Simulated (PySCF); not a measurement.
Species: `CC=P1(C)C=CC=C1`. The columns A, B, C and D hold Mulliken, IAO, Hirshfeld and ESP-fitted charges (e) of one PBE0/pcSseg-1 density (PySCF), in a shuffled order. Coordinates in Å (GFN2-xTB); the density's dipole moment is (-1.87, 0.45, 1.48) D.

| atom | x | y | z | A | B | C | D |
| --- | --- | --- | --- | --- | --- | --- | --- |
| C1 | 2.531 | -0.977 | -0.231 | -0.268 | +0.031 | -0.410 | -0.137 |
| C2 | 1.353 | -0.420 | -0.998 | -0.503 | -0.820 | -0.669 | -0.228 |
| P3 | 0.013 | 0.176 | -0.083 | +0.642 | +0.853 | +1.163 | +0.352 |
| C4 | 0.576 | 1.596 | 0.930 | -0.409 | -0.604 | -0.646 | -0.155 |
| C5 | -1.315 | 0.644 | -1.182 | -0.349 | -0.591 | -0.398 | -0.098 |
| C6 | -2.482 | 0.130 | -0.749 | -0.038 | +0.174 | -0.131 | -0.037 |
| C7 | -2.386 | -0.682 | 0.438 | -0.066 | -0.291 | -0.153 | -0.052 |
| C8 | -1.170 | -0.673 | 1.020 | -0.359 | -0.317 | -0.438 | -0.112 |
| H9 | 2.384 | -1.999 | 0.128 | +0.108 | +0.007 | +0.123 | +0.025 |
| H10 | 2.771 | -0.344 | 0.623 | +0.097 | +0.018 | +0.125 | +0.029 |
| H11 | 3.395 | -0.989 | -0.896 | +0.123 | +0.068 | +0.148 | +0.037 |
| H12 | 0.988 | -1.103 | -1.770 | +0.116 | +0.243 | +0.136 | +0.011 |
| H13 | 1.259 | 2.193 | 0.328 | +0.158 | +0.182 | +0.172 | +0.052 |
| H14 | -0.285 | 2.187 | 1.236 | +0.152 | +0.180 | +0.167 | +0.049 |
| H15 | 1.091 | 1.232 | 1.818 | +0.151 | +0.186 | +0.162 | +0.052 |
| H16 | -1.171 | 1.261 | -2.052 | +0.123 | +0.232 | +0.173 | +0.056 |
| H17 | -3.426 | 0.267 | -1.254 | +0.103 | +0.092 | +0.159 | +0.057 |
| H18 | -3.244 | -1.215 | 0.819 | +0.099 | +0.182 | +0.155 | +0.052 |
| H19 | -0.892 | -1.276 | 1.870 | +0.119 | +0.173 | +0.162 | +0.048 |

Task: Which column most likely holds the ESP-fitted charges?

Result: B. Σ q r misses the density's dipole by 0.11 D (B), 0.59 D (C), 0.90 D (D), 2.06 D (A). Charges fitted to the outside potential are the only set here that is tied to the molecule's multipoles.

Task: And the Hirshfeld charges?

Result: D. The mean sizes are 0.086 e (D), 0.210 e (A), 0.276 e (B), 0.299 e (C), and Hirshfeld charges are commonly the smallest of these schemes.

As computed, A = Mulliken, B = ESP-fitted, C = IAO, D = Hirshfeld. Hydrogens on carbon: Mulliken +0.10 to +0.16, ESP-fitted +0.01 to +0.24, IAO +0.12 to +0.17, Hirshfeld +0.01 to +0.06 e.

The ESP scheme is a least-squares fit of atom-centred charges to the potential on four shells outside the van der Waals surface, with the total charge fixed. The Hirshfeld scheme divides the density at each point in proportion to the densities of the neutral, spherically averaged free atoms.

Geometry: GFN2-xTB; no solvent, vibrations or thermal averaging.

Run time: the PBE0/pcSseg-1 NMR shielding run behind this (19 atoms in its input) took 36 s (wall time) on one thread of Arm Neoverse V1, with a peak memory of 0.86 GiB. The host was shared, so the time is rough.
